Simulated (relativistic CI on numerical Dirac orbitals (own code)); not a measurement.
Lr XCV: computed level list

Computed by Dirac-Coulomb-Breit CI, KLI orbitals optimised for each configuration, model QED, unscaled Slater integrals (own radial code, finite nucleus).

Configurations in the expansion (outside the closed core 1s2): 2s2.2p5, 2s.2p6, 2s2.2p4.3s, 2s2.2p4.3p, 2s2.2p4.3d, 2p6.3s, 2p6.3p, 2s.2p5.3s, 2p6.3d, 2s.2p5.3p, 2s2.2p4.4s, 2s.2p5.3d, 2s2.2p4.4p, 2s2.2p4.4d, 2s2.2p4.4f, 2s2.2p3.3s2, 2s2.2p3.3s.3p, 2s2.2p4.5s, 2s2.2p3.3s.3d, 2s2.2p4.5p, 2s2.2p3.3p2, 2s2.2p4.5d, 2s2.2p4.5f, 2s2.2p4.5g, 2s2.2p3.3p.3d, 2s.2p5.4s, 2s.2p4.3s2, 2s2.2p3.3d2, 2s.2p5.4p, 2s.2p5.4d, 2s.2p5.4f, 2s.2p4.3s.3p, 2s.2p4.3s.3d, 2s.2p4.3p2, 2s.2p4.3p.3d, 2s.2p5.5s. Levels of other configurations are missing.

```tsv
No.	Configuration	Term	J	E (eV)	%	Landé g	Lifetime (s)	jj configuration (%)
41	2s2.2p4.4s	2S	1/2	23930.6	66	1.977	1.33e-15	2p3/2^2 4s (100)
42	2s.2p5.3s	2P°	3/2	23950.7	77	1.356	1.58e-15	2s 2p3/2^3 3s (94)
43	2s.2p5.3p	2D	5/2	24014.4	44	1.260	3.83e-16	2s 2p3/2^3 3p1/2 (100)
44	2s.2p5.3p	4P	3/2	24018.8	44	1.583	8.74e-16	2s 2p3/2^3 3p1/2 (100)
45	2s2.2p4.4p	2P°	1/2	24025.0	73	0.643	2.16e-15	2p3/2^2 4p1/2 (99)
46	2s.2p5.3p	2P	1/2	24158.2	43	1.281	3.24e-16	2s 2p3/2^3 3p1/2 (100)
47	2s.2p5.3p	2D	3/2	24158.8	59	0.946	4.62e-16	2s 2p3/2^3 3p1/2 (100)
48	2s2.2p4.4p	4D°	7/2	24738.2	67	1.286	6.06e-15	2p3/2^2 4p3/2 (100)
49	2s2.2p4.4p	2D°	5/2	24739.0	52	1.283	6.24e-15	2p3/2^2 4p3/2 (100)
50	2s2.2p4.4p	2P°	1/2	24740.2	51	1.209	6.50e-15	2p3/2^2 4p3/2 (100)
51	2s2.2p4.4p	2P°	3/2	24769.4	52	1.273	5.86e-15	2p3/2^2 4p3/2 (100)
52	2s2.2p4.4d	2F	7/2	24821.2	39	1.059	2.06e-15	2p3/2^2 4d3/2 (100)
53	2s2.2p4.4d	4D	5/2	24822.8	30	1.095	1.46e-15	2p3/2^2 4d3/2 (100)
54	2s2.2p4.4d	4D	3/2	24823.7	29	1.163	1.98e-15	2p3/2^2 4d3/2 (100)
55	2s2.2p4.4d	4P	1/2	24825.3	54	1.712	1.00e-15	2p3/2^2 4d3/2 (100)
56	2s2.2p4.4p	2P°	3/2	24849.6	69	1.317	6.11e-15	2p3/2^2 4p3/2 (100)
57	2s2.2p4.4d	2D	3/2	24927.3	72	0.787	1.80e-15	2p3/2^2 4d3/2 (100)
58	2s2.2p4.4d	4F	9/2	24996.0	67	1.220	1.76e-15	2p3/2^2 4d5/2 (100)
59	2s2.2p4.4d	2F	7/2	24996.3	50	1.216	1.76e-15	2p3/2^2 4d5/2 (100)
60	2s2.2p4.4d	2P	1/2	25004.3	65	1.112	6.83e-16	2p3/2^2 4d5/2 (100)
61	2s2.2p4.4d	2D	5/2	25016.9	54	1.201	3.35e-16	2p3/2^2 4d5/2 (100)
62	2s2.2p4.4d	2P	3/2	25017.3	48	1.194	3.27e-16	2p3/2^2 4d5/2 (99)
63	2s2.2p4.4f	2G°	9/2	25038.1	40	1.029	8.25e-16	2p3/2^2 4f5/2 (100)
64	2s2.2p4.4f	2G°	7/2	25039.4	35	1.017	8.26e-16	2p3/2^2 4f5/2 (100)
65	2s2.2p4.4f	2F°	5/2	25040.4	36	0.986	8.37e-16	2p3/2^2 4f5/2 (100)
66	2s2.2p4.4f	4D°	3/2	25041.4	43	0.895	8.36e-16	2p3/2^2 4f5/2 (100)
67	2s2.2p4.4f	4D°	1/2	25041.8	67	0.278	8.27e-16	2p3/2^2 4f5/2 (100)
68	2s2.2p4.4d	2D	5/2	25108.1	69	1.184	6.85e-16	2p3/2^2 4d5/2 (100)
69	2s2.2p4.4f	4G°	11/2	25118.0	67	1.177	8.76e-16	2p3/2^2 4f7/2 (100)
70	2s2.2p4.4f	2G°	9/2	25118.7	49	1.169	8.81e-16	2p3/2^2 4f7/2 (100)
71	2s2.2p4.4f	2F°	7/2	25121.5	54	1.152	8.54e-16	2p3/2^2 4f7/2 (100)
72	2s2.2p4.4f	2D°	3/2	25121.9	55	1.022	8.66e-16	2p3/2^2 4f7/2 (100)
73	2s2.2p4.4f	2D°	5/2	25122.6	45	1.118	8.53e-16	2p3/2^2 4f7/2 (99)
74	2s2.2p4.4f	2F°	5/2	25144.7	68	0.843	8.26e-16	2p3/2^2 4f5/2 (99)
75	2s2.2p4.4f	2F°	7/2	25224.7	68	1.128	8.69e-16	2p3/2^2 4f7/2 (100)
76	2s2.2p4.3p	4D°	5/2	25298.4	53	1.380	1.66e-14	2p1/2 2p3/2^3 3p3/2 (100)
77	2s2.2p4.3p	2P°	1/2	25303.5	38	1.519	1.62e-14	2p1/2 2p3/2^3 3p3/2 (100)
78	2s2.2p4.3p	2D°	3/2	25305.7	54	1.096	1.53e-14	2p1/2 2p3/2^3 3p3/2 (100)
79	2s2.2p4.3p	2F°	7/2	25309.4	67	1.177	1.56e-14	2p1/2 2p3/2^3 3p3/2 (100)
80	2s2.2p4.3p	4S°	3/2	25326.0	32	1.368	1.52e-14	2p1/2 2p3/2^3 3p3/2 (100)
81	2s2.2p4.3p	2D°	5/2	25331.4	69	1.141	1.42e-14	2p1/2 2p3/2^3 3p3/2 (100)
82	2s2.2p4.3p	2P°	1/2	25423.5	87	0.552	1.41e-14	2p1/2 2p3/2^3 3p3/2 (100)
83	2s2.2p4.3d	4D	1/2	25515.1	80	0.146	2.94e-15	2p1/2 2p3/2^3 3d3/2 (100)
84	2s2.2p4.3d	4F	3/2	25529.1	38	0.846	1.53e-15	2p1/2 2p3/2^3 3d3/2 (100)
85	2s2.2p4.3d	2G	7/2	25530.5	60	0.949	2.55e-14	2p1/2 2p3/2^3 3d3/2 (100)
86	2s2.2p4.3d	4F	5/2	25532.3	57	0.986	4.37e-16	2p1/2 2p3/2^3 3d3/2 (100)
87	2s2.2p4.3d	2P	1/2	25558.5	37	1.625	1.16e-16	2p1/2 2p3/2^3 3d3/2 (100)
88	2s2.2p4.3d	2F	5/2	25560.8	48	1.020	1.64e-16	2p1/2 2p3/2^3 3d3/2 (100)
89	2s2.2p4.3d	2D	3/2	25569.5	35	1.150	1.18e-16	2p1/2 2p3/2^3 3d3/2 (100)
90	2s2.2p4.3d	4D	7/2	25924.5	45	1.278	6.09e-14	2p1/2 2p3/2^3 3d5/2 (97)
91	2s2.2p4.3d	2G	9/2	25940.9	67	1.132	3.82e-13	2p1/2 2p3/2^3 3d5/2 (100)
92	2s2.2p4.3d	2P	3/2	25944.9	48	1.295	7.68e-15	2p1/2 2p3/2^3 3d5/2 (99)
93	2s2.2p4.3d	2F	5/2	25946.9	46	1.098	1.66e-13	2p1/2 2p3/2^3 3d5/2 (100)
94	2s2.2p4.3d	2D	5/2	25959.2	52	1.247	4.76e-14	2p1/2 2p3/2^3 3d5/2 (97)
95	2s2.2p4.3d	2F	7/2	25966.9	71	1.111	1.17e-13	2p1/2 2p3/2^3 3d5/2 (99)
96	2s2.2p4.3d	2D	3/2	26001.2	59	0.924	9.06e-17	2p1/2 2p3/2^3 3d5/2 (96)
97	2s2.2p4.3d	2P	1/2	26006.8	58	1.240	8.65e-17	2p1/2 2p3/2^3 3d5/2 (99)
98	2s.2p5.3p	4D	7/2	26010.9	95	1.364	2.69e-15	2s 2p3/2^3 3p3/2 (95)
99	2s.2p5.3p	2P	3/2	26024.6	53	1.396	6.39e-16	2s 2p3/2^3 3p3/2 (95)
100	2s.2p5.3p	4P	5/2	26034.8	56	1.369	1.04e-15	2s 2p3/2^3 3p3/2 (97)
101	2s.2p5.3p	2P	1/2	26070.7	45	1.227	5.74e-16	2s 2p3/2^3 3p3/2 (100)
102	2s.2p5.3p	2D	5/2	26160.3	70	1.229	6.34e-16	2s 2p3/2^3 3p3/2 (100)
103	2s.2p5.3p	2P	3/2	26172.6	54	1.227	7.71e-16	2s 2p3/2^3 3p3/2 (100)
104	2s.2p5.3p	2S	1/2	26220.2	58	1.736	1.14e-15	2s 2p3/2^3 3p3/2 (99)
105	2s.2p5.3d	4P°	1/2	26227.6	85	2.152	1.57e-15	2s 2p3/2^3 3d3/2 (100)
106	2s.2p5.3d	2F°	7/2	26233.3	51	1.143	2.16e-15	2s 2p3/2^3 3d3/2 (100)
107	2s.2p5.3d	4P°	3/2	26239.5	45	1.323	9.71e-16	2s 2p3/2^3 3d3/2 (100)
108	2s.2p5.3d	4D°	5/2	26246.9	42	1.176	2.33e-15	2s 2p3/2^3 3d3/2 (100)
109	2s.2p5.3d	2F°	5/2	26376.8	66	0.914	1.10e-15	2s 2p3/2^3 3d3/2 (100)
110	2s.2p5.3d	2P°	1/2	26378.0	72	0.514	6.37e-16	2s 2p3/2^3 3d3/2 (100)
```

Energies count from the lowest computed level; ° marks odd parity; lifetimes are radiative, by E1, M1, E2, M2 decay to levels of this space only. Filled j subshells are mostly left out of the jj labels.

The mean weight of the leading LS term, summed over parents, in these 70 levels is 56 %, and that of the leading jj configuration (from the same eigenvectors) 99 %, so jj coupling describes them better and the LS labels are nominal.

At this charge energies of transitions that change n are usually good to better than 1 %, and those within a shell (Δn = 0) to a few per cent.

LS names give the leading component of a level, which can be under half, so a name can repeat, a term be missing and a line seem to break the LS rules.

Cost: the calculation behind this took 2.7 s (wall time) on one thread (processor not recorded).
